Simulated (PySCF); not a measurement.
Löwdin shares of the frontier orbitals

Species: C6H9FO2.
Z-matrix (Å and degrees, PBE0-D3(BJ)/def2-SVP geometry), rows numbered from 1:
```
C 
C   1  1.5110
O   2  1.4068  1  107.95
C   3  1.3986  2  114.05  1   176.81
C   4  1.5356  3  111.57  2    61.53
C   5  1.5022  4  107.20  3   -56.36
O   6  1.2052  5  125.31  4  -119.30
C   6  1.5231  5  112.03  4    54.72
F   8  1.3781  2  109.06  1    57.08
H   1  1.0994  2  110.79  3  -177.06
H   1  1.0985  2  109.81  3   -56.72
H   1  1.0985  2  109.59  3    62.74
H   2  1.1123  1  110.12  3   119.93
H   4  1.0992  3  106.99  2  -177.47
H   4  1.1095  3  110.60  2   -60.40
H   5  1.1015  4  108.50  3    61.20
H   5  1.0985  4  112.00  3  -177.16
H   8  1.1017  2  111.48  1   -63.85
```

Level of theory: PySCF, TDDFT wB97X-D/def2-SVPD, vertical, gas phase, core orbitals frozen in the response.

Kohn–Sham orbitals with the atoms that hold most of them (Löwdin shares over 4%, at most four atoms; ? is withheld):

| orbital | ε (eV) | atoms |
| --- | --- | --- |
| LUMO+2 | 2.69 | C1 11%, H10 10%, H14 10%, C4 9% |
| LUMO+1 | 2.21 | C4 11%, C1 10%, H13 8%, C2 8% |
| LUMO | 0.70 | ? |
| HOMO | -9.48 | O7 52%, C6 12%, C8 11%, C5 9% |
| HOMO-1 | -10.02 | ? |
| HOMO-2 | -11.27 | O3 40%, C4 12%, C2 11%, C8 5% |
| HOMO-3 | -12.07 | F9 14%, C2 14%, C1 14%, C5 8% |

**Question.** Give the leading atoms of the HOMO-1.

**Answer.** O3 (bonded to 2 C) 53%; C4 (bonded to C, O and 2 H) 8%; C2 (bonded to 2 C, O and H) 8%; C5 (bonded to 2 C and 2 H) 8%. By element: oxygen 53% or more, carbon 24% or more.

**Question.** Give the leading atoms of the LUMO.

**Answer.** C6 (bonded to 2 C and O) 36%; O7 (bonded to C) 33%; C5 (bonded to 2 C and 2 H) 6%; C8 (bonded to 2 C, F and H) 6%. By element: carbon 48% or more, oxygen 33% or more.

**Question.** The HOMO–LUMO gap is 10.19 eV. Where does the response calculation put the lowest singlet, and from which orbitals?

**Answer.** S1 is at 4.20 eV (f = 0.0004), 5.99 eV below the gap, made of HOMO→LUMO (95%). 

**Question.** One configuration dominates each of S1, S2, S3 and S6. Which, and how do the shares of the two leading atoms of either orbital change from the occupied to the empty one?

**Answer.** 
- S1 (4.20 eV, f 0.0004), HOMO→LUMO (95%): O7 52% → 33%, C6 12% → 36%; low, almost dark, from the terminal oxygen into the C=O bond, the pattern of n→π*
- S2 (6.24 eV, f 0.030), HOMO-1→LUMO (96%): O3 53% → at most 6%, C4 8% → at most 6%, C6 at most 8% → 36%, O7 at most 8% → 33%
- S3 (7.49 eV, f 0.024), HOMO-2→LUMO (90%): O3 40% → at most 6%, C4 12% → at most 6%, C6 at most 5% → 36%, O7 at most 5% → 33%
- S6 (8.00 eV, f 0.019), HOMO-1→LUMO+1 (72%): O3 53% → at most 8%, C4 8% → 11%, C1 at most 8% → 10%

One conformer stands for the species.

Time and hardware: the TDDFT wB97X-D/def2-SVPD run behind this (18 atoms in its input) took 10 min on one thread of Arm Neoverse N1, with a peak memory of 1.2 GiB. The host was shared with other jobs.
